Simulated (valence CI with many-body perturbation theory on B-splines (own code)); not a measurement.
# Hs93+: key properties

Computed by valence CI with perturbative core correlation (CI+MBPT): five valence electrons over a frozen Dirac-Fock core [Ne], radial functions for each j: 11 s, 11 p, 10 d, 8 f, 5 g, 2 h, with the one-electron correlation potential Σ1 (screened to all orders), the two-electron term Σ2, the three-electron term Σ3, Breit, model QED; selected single and double excitations, second order for the rest, scaled by the run's own slope (own B-spline code, finite nucleus).

The last digits are not significant, and no measured levels were compared; by estimate large intervals hold to a few tenths of a per cent, small ones and those within an open d or f shell to about a per cent. Among the levels kept, up to 3800 cm⁻¹ of a level comes from second order outside the variational space, and about a tenth of that is noise between levels of different J, which matters for small intervals.

Levels are named by their leading jj configuration (3d3/2^4 stands for four electrons in 3d with j = 3/2), which in mixed levels can hold well under half, so a name can repeat and another be missing.

Rates and lifetimes use the calculated energies. Strong lines usually hold to 10 to 20 %, long lifetimes can be off by a factor of two.

Question: What is the ground level?

Answer: (3s^2 3p1/2^2 3p3/2) J=3/2, composition 50 % 3s²3p³ ²P° + 28 % 3s²3p³ ²D° + 23 % 3s²3p³ ⁴S°, g = 1.307.

Question: How well does LS coupling describe the low levels?

Answer: Among the lowest 20 levels the leading LS term, summed over configurations, holds 48 % on average. For single configurations the figures are 45 % in LS and 89 % in jj coupling. Terms mix most in the J = 7/2 level at 25173 × 10³ cm⁻¹, where the leading one holds 28 %.

Question: Name the longest-lived excited levels whose lifetime is computed, and their main decay.

Answer: (3s^2 3p1/2 3p3/2 3d5/2) J=9/2 at 26230 × 10³ cm⁻¹ lives 118 ps, mostly by E2 to (3s^2 3p1/2^2 3d5/2) J=5/2; (3s^2 3p1/2 3p3/2 3d3/2) J=7/2 at 22494 × 10³ cm⁻¹ lives 61.7 ps, mostly by E2 to (3s^2 3p1/2^2 3d3/2) J=3/2; (3s^2 3p1/2^2 3d3/2) J=3/2 at 3041.8 × 10³ cm⁻¹ lives 32.0 ps, mostly by E1 to (3s^2 3p1/2^2 3p3/2) J=3/2.

Question: Where does the other parity begin?

Answer: At (3s^2 3p1/2^2 3d3/2) J=3/2, 3041.8 × 10³ cm⁻¹.

Question: What is the ionisation energy?

Answer: 14819 eV; NIST lists 14800 ± 400 eV (theoretical).

Time and hardware: the calculation behind this took 2.5 min on one thread of Arm Neoverse V1. The host was shared, so the time is rough.
